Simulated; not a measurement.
## 1,2-elimination

Start structure (C$_{4}$H$_{12}$Si, singlet), relaxed at PBE0-D4/def2-TZVP:

```
17
angstrom
Si -0.0000 -0.0000 0.0000
C 1.4318 0.7856 0.9227
C 0.6011 -0.6428 -1.6566
H 1.3881 -1.3910 -1.5279
C -1.3435 1.2797 -0.2760
C -0.6895 -1.4226 1.0099
H 1.8572 1.6186 0.3564
H 1.1110 1.1728 1.8937
H 2.2316 0.0616 1.1010
H -0.2130 -1.1093 -2.2182
H 1.0078 0.1659 -2.2700
H -1.7164 1.6721 0.6740
H -0.9699 2.1245 -0.8612
H -2.1926 0.8509 -0.8153
H -1.0466 -1.0785 1.9844
H 0.0718 -2.1876 1.1855
H -1.5292 -1.9001 0.4975
```

The step: C₄H₁₂Si (C[Si](C)(C)C) → C₃H₈Si (C=[Si](C)C) + CH₄; bonds formed: C2–H4; bonds broken: Si1–C2, C3–H4. Program: an electronic-structure code. Basis: def2-TZVPP and def2-QZVPP. Cores are frozen in the correlated methods. Extrapolation: Hartree–Fock as exp(−7.88 √X), correlation as X^−2.97. Energies below are by CCSD(T) at an estimated basis limit (MP2 extrapolated from triple and quadruple zeta, plus CCSD(T) − MP2 in triple zeta).

(1) What are the electronic barrier and the energy of the step, from the start structure to the end structure? (An estimate is asked for; the value comes from the calculation.)

T1 diagnostic: at most 0.012.

Answers

(1) The calculation gives: Barrier 4.050 eV; step energy 2.195 eV (uphill); reverse barrier, their difference, 1.855 eV. Barrier and step energy count from the start structure, the reverse barrier from the end structure.

The saddle point: One imaginary mode of 1513i cm⁻¹.
```
  pair  start (Å)  saddle (Å)  end (Å)
 C2–H4       3.28        1.36     1.09
Si1–C2       1.88        2.24     3.82
 C3–H4       1.09        1.71     3.54
```

Zero-point energy (harmonic, PBE0-D4): ZPE is 4.004 eV at the start and 3.818 eV at the saddle, so the barrier goes from 4.050 to 3.864 eV.

For scale, one of the runs: CCSD(T)/def2-TZVPP, 334 basis functions, launched by `dft run in.yaml --threads 8 --pin off --events-out ev --progress --plain --max-ram 19148MiB`. Time: 66 s of wall clock on 8 CPU threads of an Intel Xeon 6975P-C; the host was shared. Peak host memory: 17 GiB.
